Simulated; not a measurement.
Am XXXII, configuration [Kr] 4d10 4f14 5s2 5p2. All-electron calculation, Dirac Kohn-Sham, BLYP, spin-unpolarised, spherical densities, finite nucleus; open shells fill j = l - 1/2 first; Fermi nuclear charge, rms radius 5.9048 fm. Program: a radial shooting solver on a logarithmic mesh with Libxc functionals.

Radial electron density D(r) = 4 pi r^2 rho(r):

```
   r/bohr * D(r) (the largest magnitude, 184, reaches the edge; | marks zero)
 0.000784 |     *
0.0008982 |      *
 0.001021 |       *
  0.00117 |         *
 0.001329 |           *
 0.001511 |            *
 0.001731 |               *
 0.001967 |                 *
 0.002254 |                    *
 0.002562 |                       *
 0.002935 |                          *
 0.003336 |                             *
 0.003791 |                                *
 0.004343 |                                   *
 0.004936 |                                      *
 0.005656 |                                        *
 0.006428 |                                          *
 0.007364 |                                           *
  0.00837 |                                            *
 0.009513 |                                           *
   0.0109 |                                          *
  0.01239 |                                         *
  0.01419 |                                       *
  0.01613 |                                      *
  0.01848 |                                      *
    0.021 |                                       *
  0.02387 |                                          *
  0.02735 |                                              *
  0.03108 |                                                  *
  0.03561 |                                                     *
  0.04047 |                                                      *
  0.04637 |                                                     *
   0.0527 |                                                 *
   0.0599 |                                              *
  0.06862 |                                           *
  0.07799 |                                            *
  0.08936 |                                               *
   0.1016 |                                                   *
   0.1164 |                                                    *
   0.1322 |                                                 *
   0.1503 |                                           *
   0.1722 |                                    *
   0.1957 |                                 *
   0.2242 |                                 *
   0.2548 |                                    *
    0.292 |                                     *
   0.3318 |                                 *
   0.3771 |                          *
   0.4321 |                  *
   0.4911 |           *
   0.5626 |       *
   0.6395 |    *
   0.7326 | *
   0.8327 |*
   0.9464 *
    1.084 *
    1.232 *
    1.412 *
    1.605 *
```

D(r) has 4 maxima, at r = 0.00830, 0.0402, 0.114, 0.278 bohr, and minima at 0.0173, 0.0709, 0.202 bohr, inside which lie 2.10, 10.82, 30.42 electrons.

Timing: the run behind this took 0.16 s (wall time) on one thread (processor not recorded).
